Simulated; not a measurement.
Values are calculated unless marked as measured or tabulated.
All-electron atom: Pu XV in [Hg]. Level of theory: Dirac Kohn-Sham, PBE, spin-unpolarised, spherical densities, finite nucleus; Fermi nuclear charge, rms radius 5.8948 fm (a radial shooting solver on a logarithmic mesh with Libxc functionals).

Radial electron density D(r) = 4 pi r^2 rho(r):

```
   r/bohr * D(r) (the largest magnitude, 182, reaches the edge; | marks zero)
0.0009424 |      *
 0.001088 |        *
 0.001257 |         *
 0.001452 |           *
 0.001676 |              *
 0.001936 |                *
 0.002218 |                   *
 0.002562 |                      *
 0.002958 |                         *
 0.003417 |                             *
 0.003946 |                                *
 0.004557 |                                    *
 0.005221 |                                      *
 0.006029 |                                         *
 0.006963 |                                           *
 0.008042 |                                           *
 0.009287 |                                           *
  0.01073 |                                          *
  0.01239 |                                         *
  0.01419 |                                       *
  0.01639 |                                      *
  0.01893 |                                      *
  0.02186 |                                        *
  0.02525 |                                           *
  0.02916 |                                                *
   0.0334 |                                                    *
  0.03858 |                                                      *
  0.04455 |                                                      *
  0.05145 |                                                   *
  0.05942 |                                               *
  0.06862 |                                            *
  0.07862 |                                            *
   0.0908 |                                                *
   0.1049 |                                                    *
   0.1211 |                                                    *
   0.1399 |                                               *
   0.1615 |                                       *
   0.1851 |                                 *
   0.2137 |                                 *
   0.2468 |                                    *
    0.285 |                                      *
   0.3292 |                                   *
   0.3802 |                           *
   0.4391 |                  *
    0.503 |              *
   0.5809 |            *
   0.6709 |           *
   0.7748 |         *
   0.8948 |      *
    1.033 |    *
    1.184 |  *
    1.367 |*
    1.579 |*
    1.824 *
    2.106 *
    2.432 *
    2.787 *
    3.218 *
```

D(r) has 4 maxima, at r = 0.00850, 0.0408, 0.114, 0.283 bohr, and minima at 0.0175, 0.0720, 0.202 bohr, inside which lie 2.08, 10.89, 30.18 electrons.

The run behind this took 0.19 s (wall time) on one thread (processor not recorded).
